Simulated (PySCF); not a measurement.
# A series of derivatives of CC#[N+][GaH3-]

Parent skeleton `[CH3:1][C:2]#[N+:3][GaH3-:4]`; one hydrogen on atom 1 is replaced by X. Hydrogens on one atom are averaged.

PySCF calculation with shielding tensors at PBE0/pcSseg-1 (GIAO) and PBE0-D3(BJ)/def2-SVP structure; isolated molecule, a single conformation, non-relativistic Hamiltonian, equivalent nuclei averaged.

δ = σ(ref) − σ, references computed at the same level: TMS for 13C (σref 184.41) and 1H (σref 31.27); NH3 for 15N (σref 265.67); 71Ga (σref 1710.18) against GaH4-.

(1) Give δ (ppm) for X = COOCH3, SO3H, OCHO.

(2) Which position responds most, and to which substituents?

Answers

(1) 
```
     X                    SMILES    C1     C2     N3    Ga4  H(C1)  H(Ga4)
COOCH3     COC(=O)CC#[N+][GaH3-]  23.8  122.2  261.4  177.0   3.26    4.28
  SO3H  O=S(=O)(O)CC#[N+][GaH3-]  43.3  118.1  274.8  192.0   3.93    4.40
  OCHO        O=COCC#[N+][GaH3-]  49.2  123.0  271.1  187.4   4.63    4.38
```

(2) C1: from 23.8 ppm with COOCH3 to 49.2 ppm with OCHO.

Experimental scales use liquid or dissolved standards, which lie at an offset from isolated NH3 (liquid NH3: subtract about 20 ppm). Unscaled 15N shifts of sp2 nitrogen come out 20 to 40 ppm too high even then.

Cost: 3 timed runs behind this (PBE0/pcSseg-1 NMR shielding; inputs of 13 to 16 atoms) needed 20 to 61 s of wall time each, on one thread of various Arm Neoverse processors. The hosts were shared with other jobs, which can slow a run.
